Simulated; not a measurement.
Th29+, 61 electrons, occupied as [Kr] 4d10 4f14 5s1. Calculated with a radial shooting solver on a logarithmic mesh with Libxc functionals: scalar-relativistic Kohn-Sham, PBEsol, spin-polarised, spherical densities, finite nucleus; open shells are filled with parallel spins first (spin-orbit coupling, left out, can overturn this in heavy ions); Fermi nuclear charge, rms radius 5.7848 fm.

Normalised radial functions P(r) = r R(r), r in bohr:

```
   r/bohr * 4f down (the largest magnitude, 1.74, reaches the edge; | marks zero)
 0.002309 *
 0.003006 *
 0.003883 *
 0.005056 *
 0.006531 *
 0.008437 *
  0.01099 *
  0.01419 *
  0.01848 *
  0.02387 *
  0.03083 |*
  0.04015 |*
  0.05186 |  *
  0.06753 |     *
  0.08724 |          *
   0.1127 |                   *
   0.1467 |                               *
   0.1895 |                                           *
   0.2468 |                                                     *
   0.3188 |                                                      *
   0.4151 |                                             *
   0.5363 |                              *
   0.6927 |              *
    0.902 |    *
    1.165 |*
    1.517 *
     1.96 *
```

4f down: eigenvalue -1085.4 eV, 0 radial nodes, <r> = 0.354 bohr, 90 % of the charge inside 0.543 bohr.

Cost: the run behind this took 0.21 s of wall time on one thread (processor not recorded).
